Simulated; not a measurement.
Reactions of `N=C[S][SnH3]`.

Gas-phase electronic energies from the program, PBE0-D4/def2-TZVP geometries. CCSD(T)/CBS is the MP2 limit (def2-TZVPP, def2-QZVPP) plus CCSD(T) − MP2 in def2-TZVPP, frozen cores. This one scheme is used for every species. def2 core potentials past Kr. For Sn outer-core shells are correlated without core-valence functions, which leaves a few kJ/mol of doubt a bond. Each species was taken in one conformer, which may not be the lowest.

Question: Order these by ΔE at CCSD(T)/CBS, lowest first. (Best estimate.)
A. `N=C[S][SnH3]` + CH₃OH → `[SnH4]` + `N=CSCO`
B. `N=C[S][SnH3]` + `FCS` → `FC[S][SnH3]` + `N=CS`
C. `N=C[S][SnH3]` + CH₃OH → `C[O][SnH3]` + `N=CS`
D. `N=C[S][SnH3]` + `CC[SiH3]` → `CC[SiH2][SnH3]` + `N=CS`
E. `N=C[S][SnH3]` + `CB(C)F` → `C[B](F)[SnH3]` + `CSC=N`
F. `N=C[S][SnH3]` + `COC=N` → `CO[C](=N)[SnH3]` + `N=CS`
G. `N=C[S][SnH3]` → `C[S][Sn][NH2]`

Answer: G (-208.7 kJ/mol), B (-0.8 kJ/mol), D (+28.9 kJ/mol), C (+43.9 kJ/mol), A (+85.1 kJ/mol), F (+94.2 kJ/mol), E (+118.0 kJ/mol).

Largest T1 diagnostic: 0.016, for `C[S][Sn][NH2]`.

Wall times of runs on species here: PBE0-D4/def2-TZVP vibrational analysis (10 runs), 22 s to 2.2 min each. They ran on 2 to 4 threads of various AMD EPYC and Arm Neoverse processors (where recorded). Some shared hosts; development build.
